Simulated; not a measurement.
Species: neutral tin. Configuration: [Kr] 4d10 5s2 5p1.75 6s0.25 (fractional occupations, a model configuration). Calculated with a radial shooting solver on a logarithmic mesh with Libxc functionals: non-relativistic Kohn-Sham, PBEsol, spin-unpolarised, spherical densities, point nucleus; relativity is left out, which matters for an element this heavy.

Normalised radial functions P(r) = r R(r), r in bohr:

r	3d	4d
0.00315	0.0001	0.0000
0.003697	0.0002	0.0001
0.004373	0.0003	0.0001
0.005132	0.0005	0.0002
0.006071	0.0007	0.0003
0.007124	0.0012	0.0004
0.008428	0.0019	0.0007
0.00989	0.0030	0.0011
0.01161	0.0047	0.0018
0.01373	0.0076	0.0029
0.01611	0.0118	0.0045
0.01906	0.0186	0.0071
0.02237	0.0285	0.0109
0.02646	0.0442	0.0168
0.03105	0.0665	0.0253
0.03644	0.0988	0.0376
0.0431	0.1477	0.0561
0.05058	0.2131	0.0807
0.05983	0.3071	0.1160
0.07021	0.4259	0.1602
0.08306	0.5854	0.2188
0.09747	0.7710	0.2856
0.1144	0.9848	0.3599
0.1353	1.2269	0.4389
0.1588	1.4532	0.5037
0.1878	1.6561	0.5445
0.2204	1.7834	0.5393
0.2607	1.8165	0.4694
0.306	1.7352	0.3306
0.3591	1.5470	0.1222
0.4248	1.2613	-0.1543
0.4985	0.9493	-0.4404
0.5897	0.6338	-0.7192
0.692	0.3848	-0.9202
0.8186	0.1987	-1.0292
0.9606	0.0913	-1.0268
1.127	0.0356	-0.9354
1.333	0.0108	-0.7759
1.565	0.0028	-0.5988
1.851	0.0005	-0.4192
2.172	0.0001	-0.2746
2.57	0.0000	-0.1599
3.016	0.0000	-0.0861
3.539	0.0000	-0.0412
4.186	0.0000	-0.0164
4.912	0.0000	-0.0058
5.811	0.0000	-0.0016
6.819	0.0000	-0.0004
8.067	0.0000	-0.0001
9.467	0.0000	0.0000
11.11	0.0000	0.0000
13.14	0.0000	0.0000
15.42	0.0000	0.0000
18.24	0.0000	0.0000
21.41	0.0000	0.0000
25.32	0.0000	0.0000
29.72	0.0000	0.0000

3d: eigenvalue -481.22 eV, 0 radial nodes, <r> = 0.315 bohr, 90 % of the charge inside 0.495 bohr. 4d: eigenvalue -28.239 eV, 1 radial node at r = 0.388 bohr, <r> = 1.09 bohr, 90 % of the charge inside 1.69 bohr.

Cost: the run behind this took 0.1 s of wall time on one thread (processor not recorded).
